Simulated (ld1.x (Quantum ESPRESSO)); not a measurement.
Tm: PAW pseudisation with revPBE, scalar-relativistic reference atom.

Tm, PAW, made with ld1.x (Quantum ESPRESSO) 7.5 (revPBE, scalar-relativistic). Core [Kr] 4d10, reference 4f13 5s2 5p6 5d0 6s2 6p0. Waves: 5s (bound): rcut 1.90, rcutus 2.35 bohr; 6s (bound): rcut 1.90, rcutus 2.35 bohr; 5p (bound): rcut 2.15, rcutus 2.70 bohr; 6p (bound, empty): rcut 2.15, rcutus 2.70 bohr; 5d (bound, empty): rcut 3.05, rcutus 3.85 bohr; 5d channel at 0.9 Ry: rcut 3.05, rcutus 3.85 bohr; 4f (bound): rcut 0.55, rcutus 0.65 bohr; 4f channel at 1.2 Ry: rcut 0.55, rcutus 0.65 bohr. Local part: all-electron potential smoothed inside 0.80 bohr (lloc = -2). Core correction: a·sin(br)/r model core, default radius (ld1.x builds one for every PAW set, though the input has nlcc=.false.). Augmentation charge: BESSEL, radius 0.50 bohr.

Results:

- Configuration tests: test run stopped at test 2 of 7 (negative rho)
- Lowest eigenvalue of the overlap operator: -1.15 (p channel); it is negative, so in a basis up to 400 Ry S is not positive definite and the file is unfit for use

The ghost test of this file was not conclusive. Its overlap operator is not positive definite in a basis up to 400 Ry (lowest eigenvalue s -0.19, p -1.15), so the file is unfit for use: the generalised eigenproblem breaks down once the basis is large enough, and its test numbers describe a broken file.

Generation and tests took about 2.9 s on one core of a shared server CPU.
